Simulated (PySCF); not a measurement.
# C14H34Si14: Orbital levels and atomic charges

System: C14H34Si14 (nanocrystal SiC).

Cartesian coordinates (Å):
```
  1 C    -3.089   -1.486    0.947
  2 Si   -3.096   -1.502   -0.951
  3 C     0.000    2.041   -1.651
  4 C     1.508    1.186    0.950
  5 Si    0.000    2.089   -3.551
  6 Si    1.548    1.180   -0.955
  7 C     1.526    1.164   -4.199
  8 C     1.564   -0.610   -1.621
  9 C     3.088   -1.488    0.948
 10 Si    1.565   -0.615   -3.532
 11 Si    3.096   -1.503   -0.950
 12 C    -1.508    1.187    0.950
 13 Si   -1.548    1.180   -0.955
 14 C    -1.525    1.163   -4.199
 15 C    -1.564   -0.610   -1.621
 16 C     0.000   -1.452    0.946
 17 Si   -1.565   -0.616   -3.532
 18 Si    0.000   -1.488   -0.957
 19 C     0.000   -1.475   -4.180
 20 C     0.000    2.037    3.562
 21 Si    0.000    2.102    1.651
 22 Si    1.551    1.177    4.232
 23 C     1.521   -0.592    3.550
 24 Si    1.553   -0.594    1.633
 25 Si   -1.551    1.178    4.232
 26 C    -1.522   -0.591    3.550
 27 Si   -1.553   -0.593    1.633
 28 Si   -0.001   -1.501    4.222
 29 H    -3.992   -1.005    1.315
 30 H    -3.119   -2.506    1.323
 31 H    -4.321   -0.842   -1.445
 32 H    -3.130   -2.897   -1.435
 33 H     0.000    3.064   -1.281
 34 H     2.403    1.702    1.293
 35 H     0.000    3.488   -4.049
 36 H     2.778    1.909   -1.384
 37 H     2.430    1.687   -3.903
 38 H     1.520    1.148   -5.286
 39 H     3.991   -1.007    1.316
 40 H     3.117   -2.507    1.323
 41 H     2.762   -1.309   -4.074
 42 H     4.321   -0.842   -1.443
 43 H     3.130   -2.897   -1.435
 44 H    -2.403    1.703    1.293
 45 H    -2.777    1.909   -1.384
 46 H    -2.429    1.687   -3.903
 47 H    -1.520    1.147   -5.286
 48 H    -0.001   -2.486    1.289
 49 H    -2.761   -1.309   -4.075
 50 H     0.000   -2.921   -1.384
 51 H     0.000   -1.466   -5.267
 52 H     0.000   -2.519   -3.881
 53 H     0.000    3.061    3.935
 54 H     0.001    3.536    1.246
 55 H     2.782    1.895    3.833
 56 H     1.557    1.177    5.710
 57 H     2.409   -1.108    3.913
 58 H    -2.782    1.896    3.833
 59 H    -1.557    1.178    5.710
 60 H    -2.410   -1.108    3.912
 61 H     0.000   -1.499    5.699
 62 H    -0.001   -2.923    3.819
```

Method: B3LYP/6-31G*, gas phase, PySCF, fitting set def2-universal-JFIT up to Ne and JKFIT beyond, grid level 1.

Problem. Give the orbital energies near the gap.

Solution. 
```tsv
orbital	eV
HOMO-4	-7.30
HOMO-3	-7.19
HOMO-2	-6.98
HOMO-1	-6.94
HOMO	-6.80
LUMO	0.29
LUMO+1	0.39
LUMO+2	0.40
LUMO+3	0.40
```

Problem. Give the partial charges of the non-hydrogen atoms.

Solution. 
| atom | Mulliken | IAO | Hirshfeld |
| --- | --- | --- | --- |
| C1 | -0.67 | -0.81 | -0.23 |
| Si2 | 0.49 | 0.77 | 0.31 |
| C3 | -0.76 | -0.93 | -0.28 |
| C4 | -0.75 | -0.93 | -0.28 |
| Si5 | 0.63 | 0.92 | 0.34 |
| Si6 | 0.63 | 0.90 | 0.32 |
| C7 | -0.70 | -0.82 | -0.24 |
| C8 | -0.78 | -1.02 | -0.32 |
| C9 | -0.67 | -0.81 | -0.23 |
| Si10 | 0.64 | 0.92 | 0.33 |
| Si11 | 0.49 | 0.77 | 0.31 |
| C12 | -0.75 | -0.93 | -0.28 |
| Si13 | 0.63 | 0.90 | 0.32 |
| C14 | -0.70 | -0.82 | -0.24 |
| C15 | -0.78 | -1.02 | -0.32 |
| C16 | -0.75 | -0.94 | -0.28 |
| Si17 | 0.64 | 0.92 | 0.33 |
| Si18 | 0.61 | 0.88 | 0.32 |
| C19 | -0.70 | -0.82 | -0.23 |
| C20 | -0.73 | -0.92 | -0.27 |
| Si21 | 0.62 | 0.91 | 0.33 |
| Si22 | 0.45 | 0.76 | 0.31 |
| C23 | -0.73 | -0.92 | -0.28 |
| Si24 | 0.75 | 1.05 | 0.35 |
| Si25 | 0.45 | 0.76 | 0.31 |
| C26 | -0.73 | -0.92 | -0.28 |
| Si27 | 0.75 | 1.05 | 0.35 |
| Si28 | 0.46 | 0.76 | 0.31 |

Timing: the PySCF run behind this (62 atoms in its input) took 2.8 min of wall time on 4 threads of Arm Neoverse N1, with a peak memory of 3.1 GiB. The host was shared with other jobs.
